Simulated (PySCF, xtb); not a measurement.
Al(H)(OH)2(OH2) (AlH5O3), SMILES O.[OH][AlH][OH] (of its parts, which are bonded in the computed structure), neutral, multiplicity 1.

GFN2-xTB run with xtb at its own geometry gives an orbital gap of 7.96 eV and a dipole moment of 4.27 D.

The structure is a stationary point at B3LYP-D3(BJ)/def2-SVP. One conformer was computed; it need not be the lowest.

Question: What does PBE/def2-TZVP (PySCF) give? (An estimate is asked for; the answer gives what the named calculation found.)

Answer: gap 5.82 eV (levels -6.44 and -0.62 eV), dipole 1.28 D.
